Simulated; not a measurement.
Reactions of CH$_{4}$BrIn, SMILES `[CH3][InH][Br]`.

Gas-phase electronic energies from the program, PBE0-D4/def2-TZVP geometries. CCSD(T)/CBS is the MP2 limit (def2-TZVPP, def2-QZVPP) plus CCSD(T) − MP2 in def2-TZVPP, frozen cores. def2 core potentials past Kr. For Br, Ga, In, Sn outer-core shells are correlated without core-valence functions, which leaves a few kJ/mol of doubt a bond. Scalar relativity is left out up to krypton. Each species was taken in one conformer, which may not be the lowest.

Order these by ΔE at CCSD(T)/CBS, lowest first. (Estimate.)
A. `[CH3][InH][Br]` + `NCC(N)N` → `[CH3][In]([NH2])[Br]` + `CC(N)N`
B. `[CH3][InH][Br]` + `CN[SiH2]Cl` → `C[NH][InH][CH3]` + `Cl[SiH2]Br`
C. `[CH3][InH][Br]` + `O[SiH2][SiH](O)F` → `[OH][InH][Br]` + `C[SiH](F)[SiH2]O`
D. `[CH3][InH][Br]` + `[NH2][SnH2][F]` → `[NH2][InH][Br]` + `[CH3][SnH2][F]`
E. `[CH3][InH][Br]` + `[NH2][Ga]([NH2])[OH]` → `[Br][InH2]` + `C[O][Ga]([NH2])[NH2]`
F. `[CH3][InH][Br]` + `N#[C][Al]([Cl])[Cl]` → `[CH3][InH][C]#N` + `[Cl][Al]([Cl])[Br]`

A (-90.9 kJ/mol), D (-13.1 kJ/mol), F (+3.9 kJ/mol), C (+64.0 kJ/mol), E (+97.3 kJ/mol), B (+107.3 kJ/mol).

Largest T1 diagnostic: 0.015, for `C[NH][InH][CH3]`.

Wall-clock times of runs on species here (4 to 14 atoms): PBE0-D4/def2-TZVPP single point (19 runs), 1.1 to 12 s each; PBE0-D4/def2-TZVP vibrational analysis (17 runs), 12 s to 11 min each. They ran on 2 to 4 threads of various AMD EPYC, Arm Neoverse and Intel Xeon processors (where recorded). Some hosts were shared with other jobs. The program was a development build.
